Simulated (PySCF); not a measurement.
## Db⁷⁶⁺: ionisation energy

Db⁷⁶⁺ [Ar] 3d10 4s1 [4s1/2^1, M_J = 1/2] → Db⁷⁷⁺ [Ar] 3d10, as a difference of total energies. Calculation: PySCF 2.14, in an uncontracted even-tempered set (15 s from 17 bohr⁻², ratio 2.8; 14 p from 22 bohr⁻², ratio 2.8; 8 d from 39 bohr⁻², ratio 2.8; 4 f from 84 bohr⁻², ratio 3); the two-component X2C-1e Hamiltonian. Correlated levels: [Ne] frozen; the 66 highest virtual spinors dropped. "Screened" scales the spin-orbit matrix elements by Boettger's factors to mimic the two-electron term; Breit and QED terms are absent.

| method | ionisation energy (eV) |
| --- | --- |
| GHF (spin-free) | 6722.9 |
| GMP2 (spin-free) | 6724.4 |
| GHF (screened spin-orbit) | 6719.4 |
| GMP2 (screened spin-orbit) | 6720.9 |

Breit and QED terms and the two-electron picture change are absent.

For comparison: 6760 ± 110 eV (theoretical estimate listed by NIST; NIST Atomic Spectra Database, ionization energies).
